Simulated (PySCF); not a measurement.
The numbers below are computed, except where a source is named.
## CH9Ge2OSi

CH9Ge2OSi is a small molecule (built as: C site whose three back bonds go to OSiH3, GeH3, GeH3), neutral, doublet. The structure, one conformer, was relaxed in the gas phase by PBE0-D3(BJ)/def2-SVP. No frequency run checks that it is a minimum.

SMILES: [SiH3]O[C]([GeH3])[GeH3]

Coordinates in Å:
```
C1     -0.318    0.276    0.045
O2      0.996    0.545   -0.160
Si3     2.347   -0.459   -0.117
Ge4    -1.003   -1.546    0.073
Ge5    -1.413    1.875    0.154
H6      2.118   -1.654   -0.983
H7      3.464    0.370   -0.638
H8      2.620   -0.901    1.281
H9     -1.050   -2.175   -1.337
H10    -2.422   -1.508    0.659
H11    -0.090   -2.434    0.949
H12    -0.823    2.839    1.203
H13    -2.844    1.472    0.554
H14    -1.452    2.607   -1.205
```

EPR values by unrestricted B3LYP, IGLO-III on C O Si, def2-TZVP-core on Ge, pcH-1 on H (-core: s and p functions uncontracted, three tight s functions added).

Q: Predict g and the largest hyperfine couplings. Where does the spin sit?

A: g = 1.9989, 2.0013, 2.0033. The spin sits on C1 (86 %, bonded to 2 Ge + 1 O) by Mulliken populations.
```json
{"atom": "C1", "isotope": "13C", "isotropic (MHz)": "87.3", "dipolar, principal values (MHz)": "-69.2, -65.5, 134.7"}
{"atom": "H9", "isotope": "1H", "isotropic (MHz)": "75.6", "dipolar, principal values (MHz)": "-2.4, -2.1, 4.4"}
{"atom": "O2", "isotope": "17O", "isotropic (MHz)": "-14.9", "dipolar, principal values (MHz)": "-50.7, 24.9, 25.9"}
{"atom": "H14", "isotope": "1H", "isotropic (MHz)": "60.5", "dipolar, principal values (MHz)": "-2.5, -2.1, 4.6"}
{"atom": "H12", "isotope": "1H", "isotropic (MHz)": "40.8", "dipolar, principal values (MHz)": "-2.6, -2.1, 4.8"}
{"atom": "H11", "isotope": "1H", "isotropic (MHz)": "32.2", "dipolar, principal values (MHz)": "-2.7, -2.1, 4.8"}
```

Q: How do the isotropic couplings move with BHandHLYP?

A: C1 87.3 to 119.2 MHz, H9 75.6 to 72.1 MHz, O2 -14.9 to -23.8 MHz, H14 60.5 to 57.8 MHz.

Hyperfine couplings lack scalar relativity, which matters from Cu on.

Time and hardware: of two timed runs behind this (inputs of 14 atoms), the shorter took 6.4 min of wall time and the longer 7.3 min, on one thread of Arm Neoverse V1. The hosts were shared with other jobs.
